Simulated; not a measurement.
Question: Numerical settings for the lawrencium ion Lr3+, [Rn] 5f14. Calculated with a radial shooting solver on a logarithmic mesh with Libxc functionals: scalar-relativistic Kohn-Sham, PBEsol, spin-polarised, spherical densities, finite nucleus; Fermi nuclear charge, rms radius 5.95 fm (estimated from 0.836 A^(1/3) + 0.57 fm). The defaults (mesh step 0.008 in ln r, mesh end at 40 bohr or more with all orbitals vanishing there, Anderson mixing 0.5 over 9 steps, residual threshold near 1e-9 with the energy settled to 1e-9 hartree or 1e-11 of itself, here a cap of 68 iterations) give E = -37481.957 hartree and 5f at -37.607 eV in 15 iterations. Run on one thread of a shared host, so times are rough (Arm Neoverse N1): 0.45 s of CPU time, 0.45 s wall, 15 iterations on 2259 mesh points. One setting is changed at a time: mesh step in ln r 0.02; mesh step in ln r 0.12; mesh step in ln r 0.03; mesh end (bohr) 400; mesh end (bohr) 5; residual threshold 1e-16; residual threshold 1e-05; mixing 0.05; linear mixing, mixing 0.5; linear mixing, mixing 0.05; mixing history 20; iteration cap 8. Which runs fail to converge, and which converge to a wrong energy?

Answer: Not converged within the cap: mesh step in ln r 0.12; residual threshold 1e-16; linear mixing, mixing 0.05; iteration cap 8. No run marked as converged misses the energy by more than 1 mhartree.
